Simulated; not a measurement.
Compare A (`FC[C@@]1(F)O[C@H]1F`) with its isomer B (`O=CCC(F)(F)F`).

Program: an electronic-structure code. Geometries: PBE0-D4/def2-TZVP. ΔE: electronic, gas phase. CBS: MP2 limit from def2 TZ/QZ plus the TZ coupled-cluster correction, frozen cores. Functionals use def2-TZVPP. B3LYP here is the variant with VWN-RPA as its local correlation; programs differ in this. One conformer a species, not always the lowest.

Which is lower in electronic energy at CCSD(T)/CBS, and by how much? (Estimate.)

The calculation gave: B, by 33.3 kcal/mol.

Give E(B) − E(A) in kcal/mol with CCSD/def2-TZVPP, ωB97M-V, B3LYP, HF/def2-TZVPP, B2PLYP, r2SCAN-D4, LDA (SPW92). (Best estimate.)

Computed: CCSD/def2-TZVPP -34.1, ωB97M-V -32.6, B3LYP -33.0, HF/def2-TZVPP -38.5, B2PLYP -33.8, r2SCAN-D4 -32.0, LDA (SPW92) -27.6. None reverses the order clearly.

Does the order hold for the free energy at 298.15 K (harmonic terms from PBE0-D4)? (Best estimate.)

Computed: Yes: G(B) − G(A) = -35.0 kcal/mol, for one conformer each. Modes under 60 cm⁻¹, often nearly free rotors, make the harmonic entropy too high.

Largest T1 diagnostic: 0.013.

In def2-TZVPP, CCSD(T) changes the Hartree–Fock value by +4.6 kcal/mol (the triples alone add +0.3 kcal/mol) and MP2 changes it by +5.0 kcal/mol. At CCSD(T), def2-SVP lies −5.0 kcal/mol from the extrapolated value and def2-TZVPP −0.5 kcal/mol.

Wall-clock times of runs on species here (10 atoms): PBE0-D4/def2-TZVPP single point (2 runs), 2.5 to 8.1 s each; B97M-V/def2-TZVPP single point (2 runs), 8.5 to 17 s each; PBE0-D4/def2-TZVP relaxation (2 runs), 45 to 58 s each; CCSD(T)/def2-TZVPP single point (2 runs), 5.2 to 7.5 min each. They ran on 4 threads of Arm Neoverse V2 or Intel Xeon at 2.5 GHz. The hosts were shared with other jobs. The program was a development build.
